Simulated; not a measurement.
Someone proposes this structure and relaxes it. TiF4, multiplicity 1.

```xyz
5

Ti     0.0158     0.0160     0.0271
F      1.0764     0.7873    -1.0082
F      0.8419    -1.0536     0.9865
F     -1.1059    -0.8739    -0.9485
F     -0.8282     1.1242     0.9431
```
Charge 0, spin multiplicity 1.

Task: Where does a relaxation with PBE/def2-TZVP, unrestricted as run take it?

Result: After 4 energy evaluations the energy has fallen by 12.3 kcal/mol and the intended bonds are there, in a shape that is tetrahedral. The end point (Td): minimum.

Final geometry:
```xyz
5

Ti    -0.0001     0.0000     0.0000
F      1.1319     0.8379    -1.0549
F      0.8820    -1.1074     1.0449
F     -1.1511    -0.9053    -0.9757
F     -0.8628     1.1748     0.9857
```

No other multiplicity that converged ends lower. At the end point <S²> = 0.00. Bonds are judged by distance (1.2 times the sum of covalent radii, 1.32 for bridging hydrogen, 1.5 where pieces are held stiffly; atoms across a flat four-ring of two O, N, S or halogen bridges, and doubly bridged s-block atoms, are not joined).
